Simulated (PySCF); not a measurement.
# Polarisability and C₆ of Fr⁶⁰⁺ (francium, charge +60)

[Ar] 3d9, 2D determinant. All numbers are calculated (PySCF 2.14, scalar relativity by spin-free X2C-1e, in an uncontracted even-tempered set (17 s from 16 bohr⁻², ratio 2.5; 13 p from 21 bohr⁻², ratio 2.5; 7 d from 21 bohr⁻², ratio 2.5; 4 f from 87 bohr⁻², ratio 2.7; 3 g from 130 bohr⁻², ratio 2.7)). Coupled (time-dependent) response in atomic units; α is the mean over directions.

| method | mean α (bohr³) | α xx, yy, zz | C₆ (like pair) | S(−4) |
| --- | --- | --- | --- | --- |
| UHF | 0.0007508 | 0.0008265, 0.0008265, 0.0005994 | 5.433e-05 | 2.232e-07 |
| PBE0 | 0.0007546 | 0.0008309, 0.0008309, 0.0006019 | 5.453e-05 | 2.341e-07 |

S(−4) is the Cauchy moment in α(ω) = α(0) + S(−4) ω² + …

Spin-orbit coupling is absent.

α(iu) at UHF:

```tsv
u (hartree)	α(iu) (bohr³)
0	0.0007508
10.0	0.0007307
20.0	0.0006883
40.0	0.0006107
60.0	0.0005522
80.0	0.0005010
100	0.0004533
150	0.0003488
200	0.0002678
300	0.0001644
500	7.610e-05
```

A single London oscillator, α(iu) = α/(1 + u²/ω²), gives C₆ = (3/4) ω α². Matching the computed C₆ needs ω = 4 × 5.433e-05 / (3 × 0.0007508²) = 129 hartree.

For an ion, C₆ is the dispersion term alone; charge-induced terms of lower order in 1/R come first.

The components differ because the open shell of this determinant is not spherical; for a pure term their mean is the scalar polarisability.

Spin-orbit coupling, absent here, splits the open shell strongly.
